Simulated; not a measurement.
`[NH2][Zn][CH2]F` → `N[CH2][Zn][F]`  (isomerisation)

Isolated molecules relaxed with PBE0-D4/def2-TZVP; ΔE leaves out vibrations. CCSD(T)/CBS is the MP2 limit (def2-TZVPP, def2-QZVPP) plus CCSD(T) − MP2 in def2-TZVPP, frozen cores. DFT in def2-TZVPP. B3LYP here is the variant with VWN-RPA as its local correlation; programs differ in this. Scalar relativity is left out up to krypton. One conformer a species, not always the lowest.

`[NH2][Zn][CH2]F`:

Cartesian coordinates in Å:
```
N 2.136 0.249 0.090
Zn 0.334 0.026 0.051
C -1.597 -0.257 0.124
F -2.191 0.107 -1.090
H 2.721 -0.342 -0.481
H 2.519 1.183 0.081
H -2.069 0.338 0.912
H -1.852 -1.305 0.313
```

`N[CH2][Zn][F]`:

Cartesian coordinates in Å:
```
N 1.100 0.108 -0.607
C -0.290 0.384 -0.255
Zn -0.790 -0.553 1.365
F -1.237 -1.401 2.836
H 1.225 -0.854 -0.892
H 1.395 0.684 -1.388
H -0.382 1.446 -0.008
H -1.021 0.186 -1.051
```

```csv
level,ΔE (kcal/mol),difference from CCSD(T)/CBS
PBE-D4,-18.8,1.5
r2SCAN-D4,-18.9,1.4
PBE0-D4,-19.4,0.9
B3LYP-D4,-19.0,1.3
ωB97X-V,-19.2,1.1
ωB97M-V,-18.8,1.5
B2PLYP,-19.2,1.1
PBE,-18.6,1.7
r2SCAN,-18.9,1.4
PBE0,-19.2,1.1
B3LYP,-18.7,1.6
HF/def2-TZVPP,-20.4,-0.1
MP2/def2-TZVPP,-20.0,0.3
SCS-MP2/def2-TZVPP,-19.8,0.5
CCSD/def2-TZVPP,-19.6,0.7
CCSD(T)/def2-TZVPP,-19.3,1.0
HF/def2-QZVPP,-21.2,-0.9
MP2/def2-QZVPP,-20.9,-0.6
SCS-MP2/def2-QZVPP,-20.7,-0.4
HF/CBS(def2),-21.3,-1.0
MP2/CBS(def2),-21.0,-0.7
CCSD/CBS(def2),-20.6,-0.3
CCSD(T)/CBS,-20.3,0
```

Largest T1 diagnostic among the species: 0.015.

Wall-clock times of runs on species here (8 atoms): PBE-D4/def2-TZVPP single point (2 runs), 2 to 2.8 s each on 2 to 4 threads; r2SCAN-D4/def2-TZVPP single point (2 runs), 3.7 to 5.5 s each on 2 to 4 threads; wB97M-V/def2-TZVPP single point (2 runs), 8.5 to 13 s each on 2 to 4 threads; PBE0-D4/def2-TZVP vibrational analysis, 2 min on 2 threads. They ran on Arm Neoverse V1 or Arm Neoverse V2. The hosts were shared, and the program was a development build.
